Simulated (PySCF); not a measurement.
Species: C3H8SSi.
Bonds: C1–C2 (double), C2–C3, C3–Si4, Si4–S5. Hydrogens: H6, H7 on C1; H8 on C2; H9, H10 on C3; H11, H12 on Si4; H13 on S5.

Method: PBE0-D3(BJ)/def2-SVP geometry optimisation, gas phase (PySCF 2.14.0); density fitting, grid level 1; the optimiser is geomeTRIC in internal coordinates, started from a GFN2-xTB structure with every atom displaced at random (about 0.01 Å).

Geometry at step 1:
```
atom  x, y, z in Å
C1     -1.1248    1.5750    0.6199
C2     -1.1355    0.3745    0.0283
C3     -0.4251   -0.8360    0.5232
Si4     1.1768   -1.1784   -0.4581
S5      2.4679    0.5291   -0.2714
H6     -0.6151    1.7365    1.5785
H7     -1.6336    2.4305    0.1759
H8     -1.6630    0.2741   -0.9327
H9     -1.0642   -1.7400    0.4446
H10    -0.1467   -0.7243    1.5826
H11     1.9208   -2.3477    0.0973
H12     0.8326   -1.4968   -1.8804
H13     1.4154    1.3797   -0.3938
```

**Question.** Give the atomic forces at this geometry.

**Answer.** 
```
atom  Fx (eV/Å)  Fy (eV/Å)  Fz (eV/Å)
  C1      0.112     -0.094      0.109
  C2     -0.033      0.080     -0.152
  C3      0.005     -0.263     -0.034
 Si4     -0.112      0.022      0.074
  S5     -0.127     -0.022     -0.022
  H6     -0.038     -0.014     -0.086
  H7     -0.066      0.076     -0.036
  H8      0.043     -0.021      0.091
  H9      0.116      0.143     -0.039
 H10      0.053      0.002      0.029
 H11     -0.015      0.032      0.040
 H12     -0.018      0.069      0.022
 H13      0.081     -0.011      0.002
```

The largest, 0.27 eV/Å, acts on C3; the rms over all components is 0.081 eV/Å. The forces sum to zero within rounding, as they must for an isolated molecule in no field.

**Question.** Give the force on C3 in Eh/bohr and in nN.

**Answer.** 0.265 eV/Å ÷ 51.422 = 0.00516 Eh/bohr, and 0.265 eV/Å × 1.602 = 0.43 nN.

**Question.** How far is this geometry from the end of the optimisation?

**Answer.** 0.009 eV above it, and 0.081 Å rms away after alignment. The bonds farthest from their final lengths, with half the difference of the two atoms' forces along the bond (positive lengthens):

```json
{"bond": "C3–Si4", "now (Å)": "1.910", "final (Å)": "1.896", "force along bond (eV/Å)": "-0.10"}
{"bond": "C3–H9", "now (Å)": "1.110", "final (Å)": "1.104", "force along bond (eV/Å)": "-0.20"}
{"bond": "S5–H13", "now (Å)": "1.359", "final (Å)": "1.354", "force along bond (eV/Å)": "-0.08"}
{"bond": "Si4–S5", "now (Å)": "2.149", "final (Å)": "2.145", "force along bond (eV/Å)": "-0.03"}
{"bond": "C2–H8", "now (Å)": "1.101", "final (Å)": "1.098", "force along bond (eV/Å)": "-0.12"}
{"bond": "C2–C3", "now (Å)": "1.488", "final (Å)": "1.491", "force along bond (eV/Å)": "+0.17"}
```

The angle farthest from its final value is H11–Si4–H12, 107.5° against 109.1°.

The cost below is that of the whole optimisation. On Arm Neoverse V1, one thread, no GPU, on a shared host, this took 53 s of wall time and 0.52 GiB of memory at its peak.
